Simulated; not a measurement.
The numbers below are computed, except where a source is named.
Th2+, configuration [Xe] 4f14 5d10 5f2 6s1 6p6 6d1 (not the ground configuration).

Level of theory: scalar-relativistic Kohn-Sham, r2SCAN, spin-polarised, spherical densities, finite nucleus; open shells are filled with parallel spins first (spin-orbit coupling, left out, can overturn this in heavy ions); meta-GGA in the generalised Kohn-Sham scheme; Fermi nuclear charge, rms radius 5.7848 fm (a radial shooting solver on a logarithmic mesh with Libxc functionals).

Energy parts (hartree):
part                       energy
total                 -26434.4334
kinetic                30780.3217
electron-nucleus      -66606.0471
Hartree                 9845.0322
exchange-correlation    -453.7402

Orbitals (lengths in bohr, moments of r in powers of bohr):
orbital	occ.	eigenvalue (hartree)	<1/r>
1s up	1	-4044.112	117.9
1s down	1	-4044.109	117.9
2s up	1	-751.5092	27.80
2s down	1	-751.5075	27.80
2p up	3	-629.2432	23.49
2p down	3	-629.2414	23.49
3s up	1	-189.1019	10.28
3s down	1	-189.0934	10.28
3p up	3	-154.8319	9.053
3p down	3	-154.8231	9.054
3d up	5	-123.9321	8.411
3d down	5	-123.9248	8.411
4s up	1	-48.07876	4.468
4s down	1	-48.07087	4.468
4p up	3	-36.83057	3.958
4p down	3	-36.82358	3.957
4d up	5	-25.07781	3.571
4d down	5	-25.06976	3.571
4f up	7	-12.51534	3.219
4f down	7	-12.50421	3.219
5s up	1	-10.86671	1.982
5s down	1	-10.83638	1.984
5p up	3	-7.45703	1.715
5p down	3	-7.41671	1.720
5d up	5	-3.74228	1.410
5d down	5	-3.68129	1.419
6s up	1	-2.13993	0.8421
6s down	0	-2.02641	0.8351
6p up	3	-1.31659	0.6812
6p down	3	-1.22355	0.6691
5f up	2	-0.52791	0.8147
7s up	0	-0.52617	0.3508
6d up	1	-0.52549	0.4552
7s down	0	-0.44696	0.3477
6d down	0	-0.44641	0.4520
5f down	0	-0.43367	0.8204
7p up	0	-0.35382	0.2712

The highest occupied level is 6d up at -14.299 eV. The configuration is held as typed, so some empty levels lie below it. Spin moment in Bohr magnetons: 4. The density falls to 0.001 e/bohr^3 at r = 4.14 bohr.

The calculation behind this needed 0.32 s of wall time on one thread (processor not recorded).
